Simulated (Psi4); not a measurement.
H₄F₂InN (SMILES N.[F][InH][F]), singlet, geometry from GFN2-xTB (such geometries of metal compounds can be far from the true shape) (core potentials on In); CAM-B3LYP/def2-SV(P) run with Psi4.

Input for Psi4:
```
memory 2 GB

molecule mol {
0 1
  In   -0.257308   -0.141398    0.296099
  H    -1.277276   -1.083577    1.190641
  F     1.573399    0.161740    0.943257
  F    -0.998459    1.373343   -0.713083
  N     0.809390   -0.597174   -1.693598
  H     0.482489    0.204374   -2.232035
  H     0.795557   -1.426992   -2.279126
  H     1.767117   -0.400815   -1.404703
}

set basis def2-sv(p)
set reference rks

energy('cam-b3lyp')
print_variables()
```

### Question
What does Psi4 print? Leave out banner, timings and long lists.

### Answer

```
   => Loading Basis Set <=

    Name: DEF2-SV(P)
    Role: ORBITAL
    Keyword: BASIS

    !!!  WARNING: ECP capability is in beta. Please check occupations closely.  !!!

         ---------------------------------------------------------
                                   SCF
               by Justin Turney, Rob Parrish, Andy Simmonett
                          and Daniel G. A. Smith
                              RKS Reference
         ---------------------------------------------------------

  ==> Geometry <==

    Molecular point group: c1
    Full point group: C1

    Geometry (in Angstrom), charge = 0, multiplicity = 1:

       Center              X                  Y                   Z               Mass
    ------------   -----------------  -----------------  -----------------  -----------------
         IN          -0.224973635656    -0.152083244579     0.238076462402   114.903878776000
         H           -1.244941635656    -1.094262244579     1.132618462402     1.007825032230
         F            1.605733364344     0.151054755421     0.885234462402    18.998403162730
         F           -0.966124635656     1.362657755421    -0.771105537598    18.998403162730
         N            0.841724364344    -0.607859244579    -1.751620537598    14.003074004430
         H            0.514823364344     0.193688755421    -2.290057537598     1.007825032230
         H            0.827891364344    -1.437677244579    -2.337148537598     1.007825032230
         H            1.799451364344    -0.411500244579    -1.462725537598     1.007825032230

  Running in c1 symmetry.

  Rotational constants: A =      0.13934  B =      0.12032  C =      0.08907 [cm^-1]
  Rotational constants: A =   4177.34578  B =   3607.03943  C =   2670.16679 [MHz]
  Nuclear repulsion =  216.422527867442113

  Charge       = 0
  Multiplicity = 1
  Electrons    = 50
  Nalpha       = 25
  Nbeta        = 25

  ==> Algorithm <==

  SCF Algorithm Type is DF.
  DIIS enabled.
  MOM disabled.
  Fractional occupation disabled.
  Guess Type is SAD.
  Energy threshold   = 1.00e-06
  Density threshold  = 1.00e-06
  Integral threshold = 1.00e-12

  ==> Primary Basis <==

  Basis Set: DEF2-SV(P)
    Blend: DEF2-SV(P)
    Number of shells: 36
    Number of basis functions: 76
    Number of Cartesian functions: 81
    Spherical Harmonics?: true
    Max angular momentum: 2

  Core potential: DEF2-SV(P)
    Number of shells: 4
    Number of ECP primitives: 18
    Number of ECP core electrons: 28
    Max angular momentum: 3

  ==> DFT Potential <==

   => LibXC <=

    Version 7.1.2
    S. Lehtola, C. Steigemann, M. J. T. Oliveira, and M. A. L. Marques,  SoftwareX 7, 1–5 (2018) (10.1016/j.softx.2017.11.002)

   => Composite Functional: CAM-B3LYP <=

    CAM-B3LYP Hyb-GGA Exchange-Correlation Functional

    T. Yanai, D. P. Tew, and N. C. Handy,  Chem. Phys. Lett. 393, 51 (2004) (10.1016/j.cplett.2004.06.011)

    Deriv               =              1
    GGA                 =           TRUE
    Meta                =          FALSE

    Exchange Hybrid     =           TRUE
    MP2 Hybrid          =          FALSE

   => Exchange Functionals <=

    0.3500         Becke 88 [omega = 0.3300]
    0.4600   Short-range recipe for B88 functional - erf [omega = 0.3300]

   => Exact (HF) Exchange <=

    0.4600            HF,LR [omega = 0.3300]
    0.1900               HF

   => Correlation Functionals <=

    0.1900   Vosko, Wilk & Nusair (VWN5)
    0.8100   Lee, Yang & Parr

   => LibXC Density Thresholds  <==

    XC_HYB_GGA_XC_CAM_B3LYP:  1.00E-14

   => Molecular Quadrature <=

    Radial Scheme          =       TREUTLER
    Pruning Scheme         =           NONE
    Nuclear Scheme         =       TREUTLER

    Blocking Scheme        =         OCTREE
    BS radius alpha        =              1
    Pruning alpha          =              1
    Radial Points          =             75
    Spherical Points       =            302
    Total Points           =         173604
[...]

  ==> MemDFJK: Density-Fitted J/K Matrices <==

    J tasked:                   Yes
    K tasked:                   Yes
    wK tasked:                  Yes
    Omega:                3.300E-01
    Algorithm:                 Core
    Schwarz Cutoff:           1E-12
    Mask sparsity (%):       1.3850
    Fitting Condition:        1E-10

   => Auxiliary Basis Set <=

  Basis Set: (DEF2-SV(P) AUX)
    Blend: DEF2-UNIVERSAL-JKFIT
    Number of shells: 145
    Number of basis functions: 521
    Number of Cartesian functions: 668
    Spherical Harmonics?: true
    Max angular momentum: 5

  Minimum eigenvalue in the overlap matrix is 2.8226091809E-02.
  Reciprocal condition number of the overlap matrix is 5.5611214470E-03.
    Using symmetric orthogonalization.

  ==> Pre-Iterations <==

  SCF Guess: Superposition of Atomic Densities via on-the-fly atomic UHF (no occupation information).

   -------------------------
    Irrep   Nso     Nmo
   -------------------------
     A         76      76
   -------------------------
    Total      76      76
   -------------------------

  ==> Iterations <==

                           Total Energy        Delta E     RMS |[F,P]|

   @DF-RKS iter SAD:  -444.93235059490587   -4.44932e+02   0.00000e+00
   @DF-RKS iter   1:  -446.43741335464256   -1.50506e+00   1.16005e-02 ADIIS/DIIS
   @DF-RKS iter   2:  -446.28209004901134    1.55323e-01   1.50964e-02 ADIIS/DIIS
   @DF-RKS iter   3:  -446.73068385184905   -4.48594e-01   1.41185e-03 ADIIS/DIIS
   @DF-RKS iter   4:  -446.73447359493747   -3.78974e-03   5.43238e-04 ADIIS/DIIS
   @DF-RKS iter   5:  -446.73510713309048   -6.33538e-04   9.72512e-05 DIIS
   @DF-RKS iter   6:  -446.73513034022733   -2.32071e-05   1.78145e-05 DIIS
   @DF-RKS iter   7:  -446.73513134658276   -1.00636e-06   6.22457e-06 DIIS
   @DF-RKS iter   8:  -446.73513142438168   -7.77989e-08   3.47618e-06 DIIS
   @DF-RKS iter   9:  -446.73513145223387   -2.78522e-08   3.22839e-07 DIIS
  Energy and wave function converged.

  ==> Post-Iterations <==

   Electrons on quadrature grid:
      Ntotal   =   50.0002065885 ; deviation = 2.066e-04

    Orbital Energies [Eh]
    ---------------------

    Doubly Occupied:

[...]
      25A     -0.367696

    Virtual:

[...]
    Final Occupation by Irrep:
              A
    DOCC [    25 ]
    NA   [    25 ]
    NB   [    25 ]

  @DF-RKS Final Energy:  -446.73513145223387

   => Energetics <=

    Nuclear Repulsion Energy =            216.4225278674421133
    One-Electron Energy =               -1123.6328888175357861
    Two-Electron Energy =                 494.1919487355938259
    DFT Exchange-Correlation Energy =     -33.7167192377340399
    Empirical Dispersion Energy =           0.0000000000000000
    VV10 Nonlocal Energy =                  0.0000000000000000
    Total Energy =                       -446.7351314522338726

Computation Completed

Properties will be evaluated at   0.000000,   0.000000,   0.000000 [a0]

Properties computed using the SCF density matrix

 Multipole Moments:

 ------------------------------------------------------------------------------------
     Multipole            Electronic (a.u.)      Nuclear  (a.u.)        Total (a.u.)
 ------------------------------------------------------------------------------------

 L = 1.  Multiply by 2.5417464519 to convert [e a0] to [Debye]
 Dipole X            :        -16.3726044           16.6698925            0.2972881
 Dipole Y            :         -7.8243578            6.4721207           -1.3522371
 Dipole Z            :         19.6988466          -21.1496086           -1.4507620
 Magnitude           :                                                    2.0054016

 ------------------------------------------------------------------------------------

  Variable Map:
  ----------------------------------------------------------------------------
[...]
  Array Variable Map:
  ----------------------------------------------------------------------------
[...]
[...]
```
